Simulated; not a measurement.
Reactions of C₃H₉NO (`CCC(N)O`).

Program: an electronic-structure code. Geometries: PBE0-D4/def2-TZVP. ΔE: electronic, gas phase. CCSD(T)/CBS is the MP2 limit (def2-TZVPP, def2-QZVPP) plus CCSD(T) − MP2 in def2-TZVPP, frozen cores. This one scheme is used for every species, atoms too. For atomizations the MP2-based limit and the directly extrapolated one differ by several kJ/mol either way, and by 10 to 25 for some Ge, Se and Sn compounds, so smaller differences from it don't rank the levels. Functionals use def2-TZVPP. B3LYP here is the variant with VWN-RPA as its local correlation; programs differ in this. Open shells (•) are unrestricted, without spin–orbit coupling. Spin–orbit coupling would lower the free atoms: a little for C, O. For Ga, Se outer-core shells are correlated without core-valence functions, so the limit isn't a true one: a few kJ/mol of doubt a bond, and 10 to 20 or more in all where bonds break to atoms. Scalar relativity is left out up to krypton. Each species was taken in one conformer, which may not be the lowest.

| reaction | CCSD(T)/CBS(def2) (kcal/mol) |
| --- | --- |
| `CCC(N)O` → `[CH2]` (triplet) + `CC(N)O` | 104.0 |
| `CCC(N)O` → `CCOCN` | 11.0 |
| `CCC(N)O` + `C#C[SiH](O)F` → `C#C[SiH](F)OC` + `CC(N)O` | ? |
| `CCC(N)O` + `N[SiH3]` → `NC(O)N[SiH3]` + ethane | 2.9 |
| `CCC(N)O` + propane → `CCCC(O)CC` + NH₃ | ? |
| `CCC(N)O` → 3 C• + 9 H• + N• + O• | 1280.5 |
| `CCC(N)O` → `CC(C)(N)O` | -0.5 |
| `CCC(N)O` + `[GaH2][SeH]` → `C[Se][GaH2]` + `CC(N)O` | 1.9 |
| `CCC(N)O` + H₂ → `CCCN` + H₂O | -16.5 |
| `CCC(N)O` + H₂S → `CCC(O)S` + NH₃ | ? |

(1) Fill in the missing values. (Estimate.)

Largest T1 diagnostic: 0.013, for `C#C[SiH](O)F`.

Answers

(1) Computed: `CCC(N)O` + `C#C[SiH](O)F` → `C#C[SiH](F)OC` + `CC(N)O`: +13.1 kcal/mol; `CCC(N)O` + propane → `CCCC(O)CC` + NH₃: -3.2 kcal/mol; `CCC(N)O` + H₂S → `CCC(O)S` + NH₃: -0.6 kcal/mol.

Wall-clock times of runs on species here (2 to 21 atoms): PBE0-D4/def2-TZVPP single point (20 runs), 0.05 to 5 s each on 2 to 4 threads, plus one NVIDIA H100 GPU for one of the runs; PBE0-D4/def2-TZVP vibrational analysis (17 runs), 0.15 s to 3.7 min each on 2 to 4 threads. They ran on various AMD EPYC and Arm Neoverse processors (where recorded). Some hosts and some GPUs were shared with other jobs. The program was a development build.
